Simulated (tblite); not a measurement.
Species: C₇H₁₄NOP.
Geometry (GFN2-xTB, Å), atoms numbered from 1 in this order:
```
atom  x, y, z in Å
C1     2.7134    1.4908   -0.8936
C2     2.2187    0.9119    0.0308
C3     1.6226    0.2041    1.1296
P4     0.3450   -1.0647    0.6379
C5     1.2458   -2.1737   -0.5143
O6    -0.1878   -1.7503    1.8175
N7    -0.8634   -0.3717   -0.2896
C8    -0.5738    0.3489   -1.5071
C9    -2.1105   -0.0410    0.3673
C10   -2.1575    1.3674    0.9542
H11    3.1440    2.0061   -1.6991
H12    1.1326    0.8972    1.8209
H13    2.3840   -0.3493    1.6882
H14    1.8990   -2.7932    0.0968
H15    0.5190   -2.8132   -1.0107
H16    1.8397   -1.6376   -1.2477
H17    0.3327   -0.0475   -1.9564
H18   -1.4030    0.2118   -2.2064
H19   -0.4308    1.4209   -1.3416
H20   -2.9229   -0.1676   -0.3572
H21   -2.2419   -0.7698    1.1693
H22   -3.0992    1.5149    1.4764
H23   -2.0736    2.1249    0.1780
H24   -1.3441    1.5003    1.6646
```

All values are computed: GFN2-xTB (tblite) harmonic vibrations without scaling, gas phase. Errors from tens to a few hundred cm⁻¹ against measured bands are possible. One conformer, not necessarily the lowest.

Harmonic wavenumbers (cm⁻¹): 29.0, 55.2, 77.6, 108.1, 125.9, 136.5, 177.9, 187.6, 216.2, 224.1, 258.5, 295.0, 297.7, 328.4, 339.6, 381.7, 429.6, 437.2, 602.0, 634.4, 652.2, 714.8, 722.6, 785.2, 818.5, 835.2, 852.7, 949.6, 1011.9, 1041.7, 1072.4, 1077.6, 1084.4, 1111.4, 1172.9, 1217.1, 1223.6, 1268.7, 1307.8, 1312.8, 1339.5, 1394.2, 1401.2, 1415.0, 1429.2, 1441.0, 1460.2, 1473.3, 1490.7, 1497.7, 1502.0, 2288.1, 2922.5, 2923.4, 2934.1, 2934.9, 2963.7, 2988.7, 3014.1, 3017.3, 3030.7, 3034.1, 3038.0, 3045.6, 3048.4, 3399.3.

A = 1354, B = 988.8, C = 795.1 MHz; mass 159.081 u (most abundant isotopes); point group C1, symmetry number 1.

Question: Zero-point energy?

Answer: ½Σν̃ = 43001 cm⁻¹ = 122.95 kcal/mol.

Question: What is S at 500 K and 1 bar for an ideal gas of classical rigid rotors and harmonic oscillators?

Answer: Translation 43.70, rotation 31.63, vibration 72.97: S = 148.3 cal/(mol K).

Question: And Cp and H(500 K) − H(0)?

Answer: Cp = 72.57 cal/(mol K), of which vibrations give 64.62 (their classical limit is 66 R = 131.2); H(500 K) − H(0) = 21.88 kcal/mol without the zero-point energy, 17.91 from vibrations.

Question: How do the functions run with temperature in this model?

Answer: 
```
 T (K)  S (cal/(mol K))  Cp (cal/(mol K))  H − H(0) (kcal/mol)  G − H(0) (kcal/mol)  ln q(vib)
    50             62.5              16.1                 0.57                -2.56       1.02
   100             76.6              25.5                 1.62                -6.05       2.95
298.15            116.6              51.0                 9.31               -25.45      11.11
373.15            129.0              59.7                13.47               -34.66      14.01
   750            181.5              91.1                42.50               -93.61      27.28
  1000            209.5             103.6                66.94              -142.58      35.07
```

q(vib) and H(0) count from the zero-point level.

Question: What must be added to the electronic energy to get the Gibbs energy at 500 K and 1 bar?

Answer: ZPE + [H(500 K) − H(0)] − T·S = 122.95 + 21.88 − 74.15 = 70.68 kcal/mol.

Hindered rotation and anharmonicity are outside this model. Other conformers, if any are populated, would add a mixing term that is left out. The structure is chiral; the term R ln 2 for an equal mix with its mirror image is left out.
